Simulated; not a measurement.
The numbers below are computed, except where a source is named.
All-electron atom: Rn+ in [Xe] 4f14 5d10 6s1 6p5 6d1 (not the ground configuration). Level of theory: scalar-relativistic Kohn-Sham, LDA (Slater exchange, VWN5 correlation), spin-unpolarised, spherical densities, finite nucleus; Fermi nuclear charge, rms radius 5.6915 fm (a radial shooting solver on a logarithmic mesh with Libxc functionals).

Local quantities along the radius. ELF = 1/(1 + alpha^2) is the electron localisation function; alpha = (tau - tau_W)/tau_unif compares the Pauli kinetic energy density with that of the uniform gas; r v_xc is r times the local exchange-correlation potential (hartree bohr); 4 pi r^2 rho is in e/bohr. tau is taken from the large components.

r (bohr)	ELF	alpha	r v_xc	4 pi r^2 rho
0.00136	0.999	0.02482	-0.1350	23.65
0.001609	0.999	0.02699	-0.1536	29.43
0.001918	0.999	0.02993	-0.1753	36.69
0.002269	0.999	0.03360	-0.1982	44.84
0.002684	0.999	0.03848	-0.2233	54.18
0.003176	0.998	0.04505	-0.2505	64.61
0.003787	0.997	0.05461	-0.2809	76.40
0.004479	0.995	0.06764	-0.3115	87.99
0.005299	0.993	0.08661	-0.3429	99.19
0.006268	0.987	0.1151	-0.3744	109.1
0.007474	0.974	0.1620	-0.4064	116.9
0.008842	0.948	0.2343	-0.4350	121.1
0.01046	0.890	0.3520	-0.4607	121.4
0.01237	0.773	0.5413	-0.4832	118.3
0.01475	0.587	0.8383	-0.5047	112.9
0.01745	0.420	1.175	-0.5271	108.4
0.02065	0.339	1.397	-0.5573	108.2
0.02442	0.361	1.330	-0.6014	114.8
0.02889	0.477	1.048	-0.6609	128.6
0.03445	0.632	0.7632	-0.7332	147.0
0.04075	0.726	0.6141	-0.8003	161.4
0.04821	0.735	0.5999	-0.8537	165.2
0.05702	0.645	0.7414	-0.8870	156.2
0.068	0.463	1.078	-0.9076	139.8
0.08044	0.352	1.356	-0.9391	130.3
0.09515	0.412	1.194	-1.008	135.7
0.1126	0.588	0.8372	-1.104	150.4
0.1342	0.705	0.6468	-1.187	156.2
0.1588	0.661	0.7154	-1.212	139.6
0.1878	0.444	1.120	-1.188	110.4
0.2222	0.294	1.549	-1.188	92.38
0.2649	0.437	1.134	-1.284	97.20
0.3134	0.659	0.7198	-1.408	107.9
0.3707	0.717	0.6287	-1.465	101.9
0.4386	0.615	0.7920	-1.419	77.20
0.5229	0.387	1.258	-1.312	49.99
0.6186	0.322	1.451	-1.254	36.15
0.7318	0.507	0.9862	-1.275	31.60
0.8657	0.666	0.7075	-1.298	27.65
1.024	0.633	0.7608	-1.262	20.91
1.221	0.456	1.093	-1.171	13.45
1.444	0.318	1.465	-1.083	8.613
1.709	0.346	1.376	-1.034	6.066
2.021	0.498	1.004	-1.010	4.571
2.41	0.581	0.8495	-0.9683	3.202
2.851	0.475	1.052	-0.8938	1.990
3.373	0.242	1.772	-0.7923	1.075
3.99	0.081	3.358	-0.6842	0.5290
4.758	0.028	5.879	-0.5832	0.2448
5.628	0.013	8.587	-0.4989	0.1156
6.657	0.006	12.65	-0.4144	0.04952
7.875	0.002	21.82	-0.3233	0.01730
9.391	0.000	48.90	-0.2258	0.004213
11.11	0.000	136.2	-0.1421	0.0007614

On this mesh the ELF has minima near r = 0.021, 0.080, 0.22, 0.62, 1.4 bohr, which separate the shells, and maxima near 0.048 (0.74), 0.13 (0.71), 0.37 (0.72), 0.87 (0.67), 2.4 (0.58).

Time and hardware: the run behind this needed 0.23 s on one thread (processor not recorded).
